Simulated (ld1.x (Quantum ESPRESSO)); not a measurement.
# What the settings do to the TM potential of At

Base potential:

| Quantity | Value |
| --- | --- |
| Element | astatine (At) |
| Generator | ld1.x (Quantum ESPRESSO) 7.5 |
| Type | norm-conserving Troullier–Martins (Kleinman–Bylander form) |
| Functional | LDA (PZ) |
| Relativity | scalar-relativistic |
| Frozen core | [Xe] 4f14 |
| Valence charge | 17 |
| Reference configuration | 5d10 6s1.5 6p5.5 |
| Partial waves | 6p (bound): rc 1.90 bohr; 5d (bound): rc 1.80 bohr; 6s (bound): rc 1.50 bohr |
| Local potential | the s channel |
| Core correction | a·sin(br)/r model core, default radius (core density twice the valence density) |

All-electron outer shells of the reference configuration (LDA (PZ), scalar-relativistic, ld1.x):

```json
{"shell": "5s", "level (eV)": "-187.57", "outermost node (bohr)": "0.43", "outermost maximum (bohr)": "0.74"}
{"shell": "5p", "level (eV)": "-117.74", "outermost node (bohr)": "0.46", "outermost maximum (bohr)": "0.81"}
{"shell": "5d", "level (eV)": "-40.51", "outermost node (bohr)": "0.49", "outermost maximum (bohr)": "0.97"}
{"shell": "6s", "level (eV)": "-20.15", "outermost node (bohr)": "0.93", "outermost maximum (bohr)": "1.70"}
{"shell": "6p", "level (eV)": "-7.16", "outermost node (bohr)": "1.07", "outermost maximum (bohr)": "2.16"}
```

Cutoffs, loose and tight: the cutoffs (Ry, on a coarse ladder) from which the occupation-weighted sum of valence levels, in a spherical-Bessel basis at the reference potential, stays within 10 and 1 mRy of its value at 400 Ry. They do not see the model core or the augmentation charge, which bear on the density cutoff. Test errors are all-electron minus pseudo excitation energies from the reference, over the configurations 5d10 6s2 6p5; 5d10 6s2 6p4; 5d10 6s2 6p3; 5d10 6s2 6p1; 5d10 6s1 6p5; 5d9 6s2 6p5; 5d10 6s2 6p5.3 (two spin-polarised tests are not counted in the largest error). A dash means not determined; rows that change the core or the reference have their own tests.

A true bound ghost makes a file unfit for plane-wave use even where its test errors are small: the radial tests pick states by their node count and pass the ghost by.

The default core radius of the base comes out at 0.78 bohr.

| change | outcome | cutoff, loose | cutoff, tight | bound ghosts | largest test error (meV) |
| --- | --- | --- | --- | --- | --- |
| base | generated | 70 Ry | 120 Ry | none | -137 |
| fully relativistic | generated | 70 Ry | 120 Ry | none | -110 |
| core correction none | generated | 70 Ry | 120 Ry | none | -91 |
| wave 6s (bound): rc 1.50 bohr becomes 6s (bound): rc 1.32 bohr | generated | 110 Ry | 200 Ry | none | -43 |
| local potential the d channel | generated | 70 Ry | 120 Ry | s, p | -294 |
| wave 5d (bound): rc 1.80 bohr becomes 5d (bound): rc 1.46 bohr | generated | 70 Ry | 120 Ry | none | -144 |
| reference 5d10 6s1.75 6p5.25 | generated | 70 Ry | 120 Ry | none | -148 |
| wave 6p (bound): rc 1.90 bohr becomes 6p (bound): rc 1.50 bohr | generated | 140 Ry | 200 Ry | p | -86 |
| wave 5d (bound): rc 1.80 bohr becomes 5d (bound): rc 2.18 bohr | generated | 60 Ry | 110 Ry | none | -63 |
| reference 5d10 6s2 6p4.5 | generated | 70 Ry | 120 Ry | none | -187 |
| wave 5d (bound): rc 1.80 bohr becomes 5d (bound): rc 1.40 bohr | generated | 70 Ry | 120 Ry | none | -143 |

Timing: 11 timed runs behind this needed 1.7 to 2.7 s of wall time each (median 1.8 s), on one thread (processor not recorded).
